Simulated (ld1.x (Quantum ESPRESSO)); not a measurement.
Transferability test, TM potential for carbon

```json
{"Element": "C", "Generator": "ld1.x (Quantum ESPRESSO) 7.5", "Type": "norm-conserving Troullier–Martins (Kleinman–Bylander form)", "Functional": "BLYP", "Relativity": "scalar-relativistic", "Frozen core": "[He]", "Valence charge": "4", "Reference configuration": "2s1 2p3", "Partial waves": "2s (bound): rc 1.20 bohr; 2p (bound): rc 2.80 bohr", "Local potential": "all-electron potential smoothed inside 1.05 bohr (lloc = -2)", "Core correction": "none"}
```

Energies are relative to the spin-unpolarised reference configuration 2s1 2p3; without spin polarisation the order of configurations can differ from experiment.

```csv
valence configuration,charge,ΔE all-electron (eV),error AE − PS (meV)
2s2 2p2,0,-8.389,-19
2s2 2p1,+1,2.440,+259
2s2 2p0,+2,26.615,+1385
2s0 2p4,0,8.420,-24
2s1 2p0,+3,74.770,+2689
2s2 2p1.5,+0.5,-4.447,+64
2s2 2p2.3,-0.3,-9.533,-42
```

ld1.x printed “convergence not achieved” for 6 of the counted tests; their residual had stalled under 1e-8, short of the target of 1e-14.

The run behind this took 1.9 s (wall time) on one thread (processor not recorded).
